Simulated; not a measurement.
Th, configuration [Rn] 6d(up 2, down 0) 7s2.

All-electron calculation, non-relativistic Kohn-Sham, PBE, spin-polarised, spherical densities, point nucleus; relativity is left out, which matters for an element this heavy. Program: a radial shooting solver on a logarithmic mesh with Libxc functionals.

Energy parts (Ry):
part                        energy
total                  -48727.1864
kinetic                 48717.1344
electron-nucleus      -115573.6475
Hartree                 18968.5274
exchange-correlation     -839.2007

Orbitals (lengths in bohr, moments of r in powers of bohr; r(max) is where P^2 peaks):
orbital,occ.,eigenvalue (Ry),<r^2>,r(max),<1/r>
1s down,1,-7053.185,0.0003772,0.01116,89.44
1s up,1,-7053.185,0.0003772,0.01116,89.44
2s up,1,-1217.268,0.005804,0.06041,21.18
2s down,1,-1217.265,0.005804,0.06041,21.18
2p up,3,-1176.685,0.004264,0.04676,21.23
2p down,3,-1176.683,0.004264,0.04676,21.23
3s up,1,-304.2782,0.03511,0.1635,8.322
3s down,1,-304.2770,0.03511,0.1635,8.322
3p up,3,-284.5445,0.03207,0.1533,8.285
3p down,3,-284.5434,0.03207,0.1533,8.285
3d up,5,-247.6882,0.02433,0.1196,8.233
3d down,5,-247.6863,0.02433,0.1196,8.233
4s up,1,-75.72047,0.1594,0.3579,3.747
4s down,1,-75.71869,0.1594,0.3579,3.747
4p up,3,-66.70182,0.1605,0.3548,3.669
4p down,3,-66.69986,0.1605,0.3548,3.669
4d up,5,-49.92005,0.1606,0.3428,3.514
4d down,5,-49.91760,0.1606,0.3428,3.514
4f up,7,-26.76745,0.1548,0.2929,3.265
4f down,7,-26.76486,0.1548,0.2929,3.265
5s up,1,-16.58903,0.6873,0.7433,1.719
5s down,1,-16.58233,0.6875,0.7433,1.719
5p up,3,-13.17055,0.7548,0.7683,1.629
5p down,3,-13.16438,0.7549,0.7683,1.629
5d up,5,-7.24413,0.9604,0.8323,1.428
5d down,5,-7.23836,0.9596,0.8324,1.428
6s up,1,-2.67238,3.354,1.595,0.7432
6s down,1,-2.62491,3.313,1.587,0.7491
6p up,3,-1.71000,4.232,1.746,0.6595
6p down,3,-1.64975,4.182,1.735,0.6654
6d up,2,-0.36899,9.365,2.288,0.4519
6d down,0,-0.29825,10.00,2.280,0.4444
7s up,1,-0.27553,23.34,3.973,0.2733
7s down,1,-0.24130,25.36,4.105,0.2609

The highest occupied level is 7s down at -3.283 eV. The configuration is held as typed, so some empty levels lie below it. The density falls to 0.001 e/bohr^3 at r = 5.62 bohr. Spin moment in Bohr magnetons: 2. Virial ratio -V/T = 2.00021. The electron density at the nucleus is 5.258e+05 e/bohr^3. Summed over all electrons, <r^2> = 120.4 bohr^2, which gives a Langevin (diamagnetic) susceptibility term of -95.4 x 10^-6 cm^3/mol.

Timing: the run behind this took 0.37 s on one thread (processor not recorded).
